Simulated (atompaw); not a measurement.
## How hard is this sulfur PAW (atompaw) potential?

* Element: S
* Generator: atompaw 4.2.0.5
* Type: PAW
* Functional: PBE
* Relativity: scalar-relativistic
* Frozen core: [Ne]
* Valence charge: 6
* Reference configuration: 3s2 3p3.5 (charge +0.5)
* Partial waves: 3s (bound): rc 1.65 bohr; 3s channel at -0.45 Ry: rc 1.65 bohr; 3p (bound): rc 1.65 bohr; 3p channel at -0.5 Ry: rc 1.65 bohr
* Local potential: bessel scheme, radius 1.45 bohr
* Core correction: smooth core density matched at 1.30 bohr
* Augmentation charge: sinc compensation charge, radius 1.45 bohr; PAW radius 1.65 bohr; waves and projectors: custom polynom2 7 10 vanderbiltortho

The pseudo-atom Hamiltonian at the reference potential is diagonalised in spherical Bessel functions j_l(qr) that vanish at 20 bohr, with q² up to the cutoff. All-electron valence levels (Ry): 3s -1.6348, 3p -0.8602.

Task: How do the lowest levels (Ry) of each channel move with the cutoff, and are there ghosts?

Result:

| cutoff (Ry) | s #1 | s #2 | p #1 | p #2 | d #1 | d #2 | f #1 | f #2 | Σ f·Δε (mRy) |
| --- | --- | --- | --- | --- | --- | --- | --- | --- | --- |
| 8 | -1.6283 | -0.1919 | -0.8306 | -0.0872 | -0.0395 | 0.0329 | 0.0392 | 0.1550 | 116.6 |
| 10 | -1.6296 | -0.1920 | -0.8487 | -0.0889 | -0.0402 | 0.0320 | 0.0392 | 0.1549 | 50.5 |
| 12 | -1.6316 | -0.1922 | -0.8564 | -0.0896 | -0.0406 | 0.0316 | 0.0392 | 0.1549 | 19.6 |
| 15 | -1.6333 | -0.1923 | -0.8597 | -0.0900 | -0.0408 | 0.0313 | 0.0392 | 0.1549 | 4.7 |
| 18 | -1.6345 | -0.1924 | -0.8601 | -0.0900 | -0.0409 | 0.0312 | 0.0392 | 0.1549 | 0.8 |
| 21 | -1.6347 | -0.1925 | -0.8602 | -0.0900 | -0.0409 | 0.0311 | 0.0392 | 0.1549 | 0.2 |
| 25 | -1.6348 | -0.1925 | -0.8602 | -0.0900 | -0.0409 | 0.0311 | 0.0392 | 0.1549 | 0.0 |
| 400 | -1.6348 | -0.1925 | -0.8602 | -0.0900 | -0.0409 | 0.0311 | 0.0392 | 0.1549 | 0.0 |

Result: no extra level below or beside the all-electron valence levels (s, p, d, f tested); 10 mRy is reached at 15 Ry and 1 mRy at 18 Ry.

Run time: the atompaw run behind this took 0.57 s of wall time on one thread (processor not recorded).
